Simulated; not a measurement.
Total energies of Ag tetraazaporphyrin (C₁₆H₈AgN₈) from the program at PBE0-D4/def2-SVP, gas phase (1 Eh = 27.2114 eV = 2625.5 kJ/mol). The reference geometry is relaxed at PBE-D4/def2-SVP.

```
                 state   geometry  energy (Eh)
      charge 0 doublet  reference  -1197.58283
      charge 1 triplet  reference  -1197.30562
     charge -1 singlet  reference  -1197.65145
 free C atom (triplet)          –    -37.76066
 free N atom (quartet)          –    -54.47898
 free H atom (doublet)          –     -0.50029
free Ag atom (doublet)          –   -146.93029
```

In the def2 sets Ag takes a core potential; there is no spin–orbit coupling. Single mean-field runs in def2-SVP are fitted with def2-universal-jkfit.

Other spin states of the ions weren't run at this level and may lie lower.

Q: Work out the vertical ionisation energy to the triplet.

A: E(charge 1 triplet) − E(charge 0 doublet) = -1197.30562 − (-1197.58283) = 0.27721 Eh = 7.54 eV. For comparison, −ε of the highest occupied level of the spin that leaves is 6.28 eV at this level, 1.26 eV less.

Q: Work out the vertical electron affinity, to the singlet.

A: E(charge 0 doublet) − E(charge -1 singlet) = -1197.58283 − (-1197.65145) = 0.06862 Eh = 1.87 eV. The basis lacks diffuse functions, which makes affinities too small.

Q: Give the fundamental gap IE − EA, the Mulliken electronegativity (IE + EA)/2 and the hardness (IE − EA)/2.

A: From the values in Eh: IE − EA = 0.27721 − 0.06862 = 0.20859 Eh = 5.68 eV; (IE + EA)/2 = 4.71 eV; (IE − EA)/2 = 2.84 eV.

Q: What is the binding energy per atom against free atoms?

A: Atoms: 16 × (-37.76066) + 8 × (-54.47898) + 8 × (-0.50029) + 1 × (-146.93029) = -1190.93501 Eh. Binding: -1190.93501 − (-1197.58283) = 6.64782 Eh = 180.90 eV, or 5.48 eV for each of 33 atoms (no zero-point energy, no counterpoise term).

At PBE0-D4/def2-SVP the highest occupied level of the doublet has α spin (-5.45 eV), and emptying it gives a singlet, which wasn't run; the ionisation energy to the triplet shown is then probably not the lowest one.

Cost: 3 timed runs behind this (PBE0-D4/def2-SVP single point; inputs of 33 atoms) took 40 to 65 s of wall time each, on 8 threads of AMD EPYC 7R43. Launch command: `dft run in.yaml --threads 8 --pin off --events-out ev --progress --plain --max-ram 19148MiB`. The hosts were shared with other jobs. The program was a development build.
